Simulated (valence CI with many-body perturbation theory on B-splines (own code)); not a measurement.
**Forbidden lines of Mc¹⁰²⁺**

Computed by relativistic CI+MBPT: three valence electrons over a frozen Dirac-Fock core [Ne], radial functions for each j: 11 s, 11 p, 9 d, 7 f, 5 g, 2 h, 1 i, with the one-electron correlation potential Σ1 (screened to all orders), the two-electron term Σ2, the three-electron term Σ3, Breit, model QED; selected single and double excitations, second order for the rest (own B-spline code, finite nucleus).

The last digits are not significant, and no measured levels were compared; by estimate large intervals hold to a few tenths of a per cent, small ones and those within an open d or f shell to about a per cent. The start configuration was taken from a lighter ion of the sequence.

Lines 1 to 29 of 29 in falling wavelength, among levels below 9099.3 eV, chosen from the decays that carry over 1 % of a level's rate. Wavelengths and rates use the calculated energies. Electric multipoles are in the length gauge, E1 and E2 with the static RPA response of the core. S is in atomic units (e²a₀⁴ for E2 and M2, e²a₀⁶ for E3), for M1 in squared Bohr magnetons. Weak lines are less certain than strong ones. Lines between different terms over intervals too small for the method are left out, as are lines whose strength nearly cancels. The highest levels of a list are the least certain.

Levels are named by their leading jj configuration (3d3/2^4 stands for four electrons in 3d with j = 3/2), which in mixed levels can hold well under half, so a name can repeat and another be missing. Letters in brackets count levels of one name in rising energy.

```tsv
λ vac (Å)	Upper	Lower	Type	A (s⁻¹)	S (a.u.)
3.592	(3s 3p3/2 3d5/2) J=9/2	(3s 3p1/2 3d5/2) J=5/2 [b]	E2	2.63e+09	1.40e-05
3.571	(3s 3p3/2 3d5/2) J=9/2	(3s 3p1/2 3d5/2) J=7/2	M1	1.65e+11	2.78e+00
3.571	(3s 3p3/2 3d5/2) J=9/2	(3s 3p1/2 3d5/2) J=7/2	E2	1.48e+10	7.68e-05
3.570	(3s 3p1/2 3p3/2) J=3/2 [a]	(3s 3p1/2^2) J=1/2	M1	1.72e+11	1.16e+00
3.542	(3s 3p3/2 3d5/2) J=9/2	(3s 3p1/2 3d5/2) J=5/2 [a]	E2	2.84e+10	1.41e-04
3.539	(3s 3p3/2 3d5/2) J=7/2 [a]	(3s 3p1/2 3d5/2) J=5/2 [b]	M1	1.05e+11	1.38e+00
3.536	(3s 3p1/2 3p3/2) J=5/2	(3s 3p1/2^2) J=1/2	E2	3.77e+10	1.12e-04
3.508	(3s^2 3p3/2) J=3/2	(3s^2 3p1/2) J=1/2	M1	1.64e+11	1.05e+00
3.508	(3s^2 3p3/2) J=3/2	(3s^2 3p1/2) J=1/2	E2	4.55e+10	8.63e-05
3.493	(3s 3p3/2 3d5/2) J=1/2	(3s 3p1/2 3d5/2) J=3/2	M1	1.66e+11	5.26e-01
3.232	(3s 3p1/2 3p3/2) J=5/2	(3s^2 3p1/2) J=1/2	M2	1.75e+09	3.31e-06
2.976	(3s 3p1/2 3d3/2) J=3/2 [a]	(3s^2 3p1/2) J=1/2	E2	1.93e+10	1.61e-05
2.949	(3s 3p1/2 3d3/2) J=5/2	(3s^2 3p1/2) J=1/2	E2	7.44e+10	8.89e-05
2.948	(3p1/2 3d3/2 3d5/2) J=9/2	(3s 3p1/2 3d5/2) J=5/2 [b]	E2	5.62e+10	1.12e-04
2.926	(3p1/2^2 3d3/2) J=3/2	(3s 3p1/2^2) J=1/2	E2	1.11e+11	8.52e-05
2.919	(3p1/2 3d3/2 3d5/2) J=3/2	(3s 3p1/2 3d5/2) J=5/2 [a]	E2	7.14e+10	5.40e-05
2.914	(3p1/2 3d3/2 3d5/2) J=1/2	(3s 3p1/2 3d5/2) J=5/2 [a]	E2	8.29e+10	3.11e-05
2.561	(3s 3p3/2 3d5/2) J=7/2 [a]	(3s^2 3p3/2) J=3/2	E2	1.38e+11	1.08e-04
2.556	(3p1/2 3d3/2 3d5/2) J=7/2	(3s 3p1/2 3d3/2) J=5/2	E2	1.46e+11	1.14e-04
2.555	(3s 3p3/2 3d5/2) J=3/2 [a]	(3s^2 3p3/2) J=3/2	E2	2.87e+11	1.12e-04
2.545	(3s 3p1/2 3d5/2) J=5/2 [b]	(3s^2 3p1/2) J=1/2	E2	2.59e+11	1.48e-04
2.544	(3p1/2 3d3/2 3d5/2) J=9/2	(3s 3p1/2 3d3/2) J=5/2	E2	2.14e+11	2.04e-04
2.543	(3s 3p1/2 3d5/2) J=3/2	(3s^2 3p1/2) J=1/2	E2	2.81e+11	1.07e-04
2.537	(3p1/2^2 3d5/2) J=5/2	(3s 3p1/2^2) J=1/2	E2	2.24e+11	1.26e-04
2.536	(3p1/2 3d3/2 3d5/2) J=7/2	(3s 3p1/2 3d3/2) J=3/2 [a]	E2	6.65e+10	4.99e-05
2.535	(3s 3p3/2 3d5/2) J=1/2	(3s^2 3p3/2) J=3/2	E2	2.78e+11	5.20e-05
2.533	(3p1/2 3d3/2 3d5/2) J=5/2	(3s 3p1/2 3d3/2) J=3/2 [a]	E2	1.25e+11	7.00e-05
2.527	(3p1/2 3d3/2 3d5/2) J=3/2	(3s 3p1/2 3d3/2) J=3/2 [a]	E2	1.68e+11	6.20e-05
2.524	(3p1/2 3d3/2 3d5/2) J=1/2	(3s 3p1/2 3d3/2) J=3/2 [a]	E2	1.89e+11	3.45e-05
```

Cost: the calculation behind this took 91 s of wall time on one thread of Arm Neoverse V2. The host was shared with other jobs, which can slow a run.
